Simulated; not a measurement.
Bonds to the group Y in Y-Te(OH). Isolated molecules, 0 K electronic values unless said otherwise. Each species was relaxed from one start; no search for lower structures was made at this level. In the def2 sets, heavy atoms carry core potentials. Strings in code marks are SMILES.

All values below come from B3LYP-D3(BJ)/def2-TZVP // B3LYP-D3(BJ)/def2-SVP. All candidates: neutral, multiplicity 1. B3LYP has the VWN-RPA correlation part, as in Gaussian.

| Quantity | Value |
|---|---|
| HOMO | -6.69 eV |
| HOMO–LUMO gap | 4.09 eV |
| hole reorganisation energy (four-point) | 0.810 eV |

Task: Name which member has these values.
(A) `O[Te]C1CCCC1` (H–O–Te–C torsion -89°, O–Te–C–C torsion 46°)
(B) `O[Te]Cc1ccccc1`
(C) `O[Te]C(F)(F)F` (H–O–Te–C torsion 85°)
(D) `O[Te]CC(F)(F)F` (H–O–Te–C torsion -81°, O–Te–C–C torsion 80°)

Result: C, `O[Te]C(F)(F)F` (H–O–Te–C torsion 85°). The others give `O[Te]Cc1ccccc1`: -5.82 eV, 3.90 eV, 0.666 eV; `O[Te]CC(F)(F)F` (H–O–Te–C torsion -81°, O–Te–C–C torsion 80°): -6.33 eV, 4.08 eV, 0.703 eV; `O[Te]C1CCCC1` (H–O–Te–C torsion -89°, O–Te–C–C torsion 46°): -5.74 eV, 3.94 eV, 0.623 eV
